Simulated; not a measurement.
Compare A (`C[SiH]1C=C1`) with its isomer B (`C#CC[SiH3]`).

Gas-phase electronic energies from the program, PBE0-D4/def2-TZVP geometries. CBS: MP2 limit from def2 TZ/QZ plus the TZ coupled-cluster correction, frozen cores. Functionals use def2-TZVPP. B3LYP here is the variant with VWN-RPA as its local correlation; programs differ in this.

(1) Which is lower in electronic energy at CCSD(T)/CBS, and by how much? (Estimate.)

(2) Give E(B) − E(A) in kJ/mol with LDA (SPW92), B3LYP, CCSD(T)/def2-TZVPP, MP2/def2-TZVPP, r2SCAN-D4, B3LYP-D4, B2PLYP. (Best estimate.)

(3) Does the order hold for the free energy at 298.15 K (harmonic terms from PBE0-D4)? (Best estimate.)

Largest T1 diagnostic: 0.012.

Results:

(1) Computed: A, by 28.9 kJ/mol.

(2) The program gave: LDA (SPW92) 53.6, B3LYP 23.8, CCSD(T)/def2-TZVPP 26.2, MP2/def2-TZVPP 25.6, r2SCAN-D4 44.3, B3LYP-D4 24.4, B2PLYP 22.7. None reverses the order clearly.

(3) The program gave: Yes: G(B) − G(A) = +15.4 kJ/mol.

In def2-TZVPP, CCSD(T) changes the Hartree–Fock value by +19.3 kJ/mol (the triples alone add +2.3 kJ/mol) and MP2 changes it by +18.7 kJ/mol. From BLYP to BHLYP (50 % exact exchange), in def2-TZVPP and without D4, E(B) − E(A) moves by +6.0 kJ/mol.

Wall times of runs on species here (10 atoms): PBE0-D4/def2-TZVPP single point (2 runs), 2.4 to 3.6 s each; PBE0-D4/def2-TZVP vibrational analysis (2 runs), 1.9 to 2.7 min each. They ran on 2 threads of AMD EPYC 9R14 or Arm Neoverse V1. The hosts were shared, and the program was a development build.
